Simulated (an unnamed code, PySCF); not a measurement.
System: GaH, charge 0, multiplicity 3. SMILES: [GaH]
Coordinates optimised at B3LYP-D3(BJ)/def2-TZVP (unnamed code):
```xyz
2

Ga     0.0000     0.0000    -0.0508
H      0.0000     0.0000     1.5741
```
Charge 0, spin multiplicity 3.

Quantity: vertical singlet-triplet gap (E(singlet) - E(triplet); the singlet is one closed-shell determinant, which may describe it poorly; each state is the SCF solution reached for its spin), in kcal/mol. Conventions: valence correlation only, UHF/UKS for unpaired electrons, spin-orbit terms neglected. Frozen are the shells of the preceding noble gas and the d and f shells that filled before the atom's block. No relativistic terms. CBS(X,Y): correlation extrapolated as X^-3; Hartree-Fock from the larger set.

CCSD(T)/CBS(aug-cc-pVTZ,aug-cc-pVQZ) (unnamed code) gives -46.3 kcal/mol.

Another calculation gave -48.9 kcal/mol. Which level was it?
(A) M06-2X/def2-TZVPD (PySCF)
(B) SVWN5/def2-TZVPD (unnamed code)
(C) r2SCAN/def2-TZVPD (unnamed code)

B, SVWN5/def2-TZVPD (unnamed code). The others give -46.2 (M06-2X), -42.7 (r2SCAN) kcal/mol.
